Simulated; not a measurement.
Results of a calculation; reference values are marked as such.
Mean orbital radii <r> (bohr) of the curium ion Cm3+, [Rn] 5f7, at several levels of relativity; Dirac values are averaged over j with weights 2j + 1. Spin-unpolarised spherical Kohn-Sham, PBE, point nucleus unless stated (finite: rms radius 5.8153 fm), a radial shooting solver on a logarithmic mesh with Libxc functionals. A level marked "c x" has the speed of light scaled by that factor and shares open shells by 2j + 1; other Dirac levels either fill j = l - 1/2 first or share by 2j + 1.

4s: non-rel. 0.3457; Dirac, low j first 0.2984; Dirac, 2j+1 shares, finite nucleus 0.2987; Dirac, c x 2 0.3351; change of magnitude, last against first (%) -3.08
4p: non-rel. 0.3444; Dirac, low j first 0.3212; Dirac, 2j+1 shares, finite nucleus 0.3212; Dirac, c x 2 0.3389; change of magnitude, last against first (%) -1.59
4d: non-rel. 0.3389; Dirac, low j first 0.3353; Dirac, 2j+1 shares, finite nucleus 0.3353; Dirac, c x 2 0.3379; change of magnitude, last against first (%) -0.32
4f: non-rel. 0.3225; Dirac, low j first 0.3281; Dirac, 2j+1 shares, finite nucleus 0.3280; Dirac, c x 2 0.3236; change of magnitude, last against first (%) +0.35
5s: non-rel. 0.7049; Dirac, low j first 0.6137; Dirac, 2j+1 shares, finite nucleus 0.6142; Dirac, c x 2 0.6843; change of magnitude, last against first (%) -2.93
5p: non-rel. 0.7320; Dirac, low j first 0.6885; Dirac, 2j+1 shares, finite nucleus 0.6883; Dirac, c x 2 0.7216; change of magnitude, last against first (%) -1.42
5d: non-rel. 0.8047; Dirac, low j first 0.8068; Dirac, 2j+1 shares, finite nucleus 0.8062; Dirac, c x 2 0.8045; change of magnitude, last against first (%) -0.03
6s: non-rel. 1.566; Dirac, low j first 1.344; Dirac, 2j+1 shares, finite nucleus 1.344; Dirac, c x 2 1.516; change of magnitude, last against first (%) -3.16
6p: non-rel. 1.740; Dirac, low j first 1.643; Dirac, 2j+1 shares, finite nucleus 1.641; Dirac, c x 2 1.718; change of magnitude, last against first (%) -1.31
5f: non-rel. 1.107; Dirac, low j first 1.210; Dirac, 2j+1 shares, finite nucleus 1.205; Dirac, c x 2 1.127; change of magnitude, last against first (%) +1.81
6d (empty): non-rel. 2.338; Dirac, low j first 2.418; Dirac, 2j+1 shares, finite nucleus 2.413; Dirac, c x 2 2.355; change of magnitude, last against first (%) +0.71
7s (empty): non-rel. 3.479; Dirac, low j first 3.093; Dirac, 2j+1 shares, finite nucleus 3.093; Dirac, c x 2 3.397; change of magnitude, last against first (%) -2.36

Run times: 4 timed runs behind this needed 0.14 to 0.22 s of wall time each, on one thread (processor not recorded).
